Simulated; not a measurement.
Consider the redistribution: `C[Se]B(C)F` + `CC[Se][SiH2]C` → `C[SiH2][Se][Se]C` + `CCB(C)F`.

Isolated molecules relaxed with PBE0-D4/def2-TZVP; ΔE leaves out vibrations. CCSD(T)/CBS adds triple-zeta CCSD(T) − MP2 to the extrapolated MP2 energy (def2 sets, frozen cores). For Se outer-core shells are correlated without core-valence functions, which leaves a few kJ/mol of doubt a bond. Scalar relativity is left out up to krypton. One conformer a species, not always the lowest.

```json
{"species": "`C[Se]B(C)F`", "MP2/def2-TZVPP energy (Eh)": "-2604.34865"}
{"species": "`CC[Se][SiH2]C`", "MP2/def2-TZVPP energy (Eh)": "-2809.23048"}
{"species": "`C[SiH2][Se][Se]C`", "MP2/def2-TZVPP energy (Eh)": "-5170.13547"}
{"species": "`CCB(C)F`", "MP2/def2-TZVPP energy (Eh)": "-243.43948"}
```

Question: Work out ΔE.

Answer: ΔE = (-5170.13547) + (-243.43948) − (-2604.34865) − (-2809.23048) = 0.00418 Eh = +11.0 kJ/mol. CCSD(T)/CBS gives +2.7 kJ/mol.

Largest T1 diagnostic among the species: 0.011.

In def2-TZVPP, CCSD(T) changes the Hartree–Fock value by +14.5 kJ/mol (the triples alone add +2.1 kJ/mol) and MP2 changes it by +17.7 kJ/mol.

Wall times of runs on species here: PBE0-D4/def2-TZVP vibrational analysis (3 runs), 2 to 5.4 min each. They ran on 3 to 4 threads of Intel Xeon at 2.6 GHz (where recorded), plus one NVIDIA H100 GPU for one of the runs. Some shared hosts and GPUs; development build.
